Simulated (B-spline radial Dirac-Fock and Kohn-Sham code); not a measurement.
**What relativity does to the binding energies of Es²⁰⁺**

System: Es²⁰⁺, configuration 1s2 2s2 2p6 3s2 3p6 3d10 4s2 4p6 4d10 4f14 5s2 5p6 5d10 6s1.

Both columns are ΔSCF binding energies of the configuration average from an atomic code on a B-spline grid: non-relativistic Hartree-Fock with a point nucleus, and Dirac-Fock with a finite nucleus and the Coulomb interaction alone, averaged over the two j levels with weights 2j+1.

| shell | Hartree-Fock (eV) | Dirac-Fock (eV) | shift (eV) | shift (%) |
| --- | --- | --- | --- | --- |
| 1s | 118093.3 | 139813.6 | +21720.36 | +18.39 |
| 2s | 21315.3 | 27397.0 | +6081.66 | +28.53 |
| 2p | 20660.3 | 22772.8 | +2112.51 | +10.22 |
| 3s | 5901.1 | 7486.5 | +1585.37 | +26.87 |
| 3p | 5576.9 | 6189.2 | +612.29 | +10.98 |
| 3d | 4977.6 | 4946.6 | -31.02 | -0.62 |
| 4s | 1907.8 | 2355.9 | +448.02 | +23.48 |
| 4p | 1753.1 | 1920.6 | +167.57 | +9.56 |
| 4d | 1465.8 | 1454.3 | -11.44 | -0.78 |
| 4f | 1063.5 | 1012.0 | -51.54 | -4.85 |
| 5p | 686.1 | 729.9 | +43.82 | +6.39 |
| 5d | 561.8 | 556.9 | -4.87 | -0.87 |
| 6s | 377.6 | 421.9 | +44.33 | +11.74 |

Relativity binds 1s, 2s, 2p, 3s, 3p, 4s, 4p, 5p, 6s more strongly, among those listed most of all 2s in relative terms, and 3d, 4d, 4f, 5d more weakly, because the contracted s and p shells screen the nucleus better.

Values without a named source are computed, but for edge energies of neutral atoms, which are taken from tables.
